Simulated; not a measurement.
Species: Be2+. Configuration: 1s1 2s1 (not the ground configuration). Method: scalar-relativistic Kohn-Sham, HCTH/407, spin-polarised, spherical densities, finite nucleus; open shells are filled with parallel spins first; Fermi nuclear charge, rms radius 2.519 fm; computed with a radial shooting solver on a logarithmic mesh with Libxc functionals.

X-ray form factor f0, the Fourier transform of the density (f0(0) = 2):

sin(theta)/lambda (1/angstrom)  f0 (electrons)
0.05                                     1.934
0.1                                      1.757
0.15                                     1.525
0.2                                      1.293
0.25                                     1.098
0.3                                      0.953
0.4                                      0.787
0.5                                      0.705
0.6                                      0.642
0.8                                      0.505
1                                        0.375
1.25                                     0.250
1.5                                      0.166
2                                        0.076

The run behind this took 0.83 s on one thread (processor not recorded).
